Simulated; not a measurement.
Values are calculated unless marked as measured or tabulated.
Question: Species: Cm60+. Configuration: [Kr] (the NIST ground configuration). Level of theory: scalar-relativistic Kohn-Sham, LDA (Slater exchange, VWN5 correlation), spin-polarised, spherical densities, finite nucleus; Fermi nuclear charge, rms radius 5.8153 fm (a radial shooting solver on a logarithmic mesh with Libxc functionals). Some entries of the table are withheld. Estimate them.

orbital  occ.  eigenvalue (hartree)  <r^2> (bohr^2)  <r> (bohr)
1s          2             -4856.079             (1)     0.01281
2s          2             -1027.931        0.003437     0.05369
2p          6             -865.1422             (2)     0.05059
3s          2                   (3)         0.02147      0.1369
3p          6             -308.8559             (4)      0.1413
3d         10             -273.4466         0.01907      0.1281
4s          2             -169.1526         0.08389      0.2730
4p          6                   (5)             (6)      0.2868

Answer: 
(1) 1s <r^2> (bohr^2): 0.0002320
(2) 2p <r^2> (bohr^2): 0.003140
(3) 3s eigenvalue (hartree): -354.0785
(4) 3p <r^2> (bohr^2): 0.02314
(5) 4p eigenvalue (hartree): -152.4013
(6) 4p <r^2> (bohr^2): 0.09321

Cost: the calculation behind this needed 0.16 s of wall time on one thread (processor not recorded).
